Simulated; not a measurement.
Results of a calculation; reference values are marked as such.
Bk10+, configuration [Rn] 7s1 (not the ground configuration).

Level of theory: scalar-relativistic Kohn-Sham, PBEsol, spin-polarised, spherical densities, point nucleus; open shells are filled with parallel spins first (spin-orbit coupling, left out, can overturn this in heavy ions) (a radial shooting solver on a logarithmic mesh with Libxc functionals).

Energy parts (eV):
part                       energy
total                  -871897.43
kinetic                1053345.96
electron-nucleus      -2216605.52
Hartree                 305090.30
exchange-correlation    -13728.18

Orbitals (lengths in bohr, moments of r in powers of bohr; <r^-3> diverges for s and p1/2; r(max) is where P^2 peaks):
1s up: occ. 1; eigenvalue (eV) -132521.2; <r^4> 1.461e-07; <1/r> 136.1; r(max) 0.007336
1s down: occ. 1; eigenvalue (eV) -132521.1; <r^4> 1.461e-07; <1/r> 136.1; r(max) 0.007337
2s up: occ. 1; eigenvalue (eV) -25450.36; <r^4> 0.00001949; <1/r> 32.07; r(max) 0.04437
2s down: occ. 1; eigenvalue (eV) -25450.34; <r^4> 0.00001949; <1/r> 32.07; r(max) 0.04437
2p up: occ. 3; eigenvalue (eV) -20730.51; <r^4> 0.00001889; <1/r> 25.85; <r^-3> 59730; r(max) 0.03858
2p down: occ. 3; eigenvalue (eV) -20730.49; <r^4> 0.00001889; <1/r> 25.85; <r^-3> 59730; r(max) 0.03858
3s up: occ. 1; eigenvalue (eV) -6681.273; <r^4> 0.0006862; <1/r> 11.75; r(max) 0.1261
3s down: occ. 1; eigenvalue (eV) -6681.250; <r^4> 0.0006862; <1/r> 11.75; r(max) 0.1261
3p up: occ. 3; eigenvalue (eV) -5388.847; <r^4> 0.0008573; <1/r> 10.02; <r^-3> 14800; r(max) 0.1304
3p down: occ. 3; eigenvalue (eV) -5388.824; <r^4> 0.0008573; <1/r> 10.02; <r^-3> 14800; r(max) 0.1304
3d up: occ. 5; eigenvalue (eV) -4365.738; <r^4> 0.0006668; <1/r> 9.234; <r^-3> 1560; r(max) 0.1068
3d down: occ. 5; eigenvalue (eV) -4365.715; <r^4> 0.0006668; <1/r> 9.234; <r^-3> 1560; r(max) 0.1068
4s up: occ. 1; eigenvalue (eV) -1896.982; <r^4> 0.01346; <1/r> 5.145; r(max) 0.2799
4s down: occ. 1; eigenvalue (eV) -1896.948; <r^4> 0.01346; <1/r> 5.145; r(max) 0.2799
4p up: occ. 3; eigenvalue (eV) -1475.753; <r^4> 0.01927; <1/r> 4.451; <r^-3> 4012; r(max) 0.3020
4p down: occ. 3; eigenvalue (eV) -1475.716; <r^4> 0.01927; <1/r> 4.451; <r^-3> 4012; r(max) 0.3020
4d up: occ. 5; eigenvalue (eV) -1086.412; <r^4> 0.02375; <1/r> 4.021; <r^-3> 390.1; r(max) 0.3045
4d down: occ. 5; eigenvalue (eV) -1086.372; <r^4> 0.02375; <1/r> 4.021; <r^-3> 390.1; r(max) 0.3045
4f up: occ. 7; eigenvalue (eV) -685.8718; <r^4> 0.02482; <1/r> 3.686; <r^-3> 89.39; r(max) 0.2613
4f down: occ. 7; eigenvalue (eV) -685.8319; <r^4> 0.02482; <1/r> 3.686; <r^-3> 89.39; r(max) 0.2613
5s up: occ. 1; eigenvalue (eV) -575.8584; <r^4> 0.2167; <1/r> 2.384; r(max) 0.5715
5s down: occ. 1; eigenvalue (eV) -575.7898; <r^4> 0.2166; <1/r> 2.384; r(max) 0.5715
5p up: occ. 3; eigenvalue (eV) -439.6311; <r^4> 0.3496; <1/r> 2.053; <r^-3> 1049; r(max) 0.6362
5p down: occ. 3; eigenvalue (eV) -439.5485; <r^4> 0.3494; <1/r> 2.053; <r^-3> 1050; r(max) 0.6361
5d up: occ. 5; eigenvalue (eV) -304.2333; <r^4> 0.6038; <1/r> 1.759; <r^-3> 89.42; r(max) 0.7050
5d down: occ. 5; eigenvalue (eV) -304.1229; <r^4> 0.6032; <1/r> 1.760; <r^-3> 89.46; r(max) 0.7049
6s up: occ. 1; eigenvalue (eV) -212.1919; <r^4> 3.133; <1/r> 1.155; r(max) 1.129
6s down: occ. 1; eigenvalue (eV) -211.9566; <r^4> 3.110; <1/r> 1.156; r(max) 1.129
6p up: occ. 3; eigenvalue (eV) -169.0386; <r^4> 5.449; <1/r> 0.9871; <r^-3> 276.0; r(max) 1.291
6p down: occ. 3; eigenvalue (eV) -168.6479; <r^4> 5.363; <1/r> 0.9907; <r^-3> 278.2; r(max) 1.290
6d up: occ. 0; eigenvalue (eV) -124.6689; <r^4> 11.13; <1/r> 0.8188; <r^-3> 21.93; r(max) 1.529
6d down: occ. 0; eigenvalue (eV) -123.8834; <r^4> 10.86; <1/r> 0.8254; <r^-3> 22.37; r(max) 1.521
7s up: occ. 1; eigenvalue (eV) -106.0110; <r^4> 31.24; <1/r> 0.6348; r(max) 2.097
7s down: occ. 0; eigenvalue (eV) -104.5391; <r^4> 30.99; <1/r> 0.6364; r(max) 2.093
7p up: occ. 0; eigenvalue (eV) -89.2837; <r^4> 51.58; <1/r> 0.5581; <r^-3> 101.7; r(max) 2.389
7p down: occ. 0; eigenvalue (eV) -87.8032; <r^4> 51.16; <1/r> 0.5577; <r^-3> 101.2; r(max) 2.388

The highest occupied level is 7s up at -106.01 eV. The configuration is held as typed, so some empty levels lie below it. Summed over all electrons, <r^2> = 34.30 bohr^2, which gives a Langevin (diamagnetic) susceptibility term of -27.2 x 10^-6 cm^3/mol. The density falls to 0.001 e/bohr^3 at r = 3.20 bohr. Spin moment in Bohr magnetons: 1.

Run time: the run behind this needed 0.37 s (wall time) on one thread (processor not recorded).
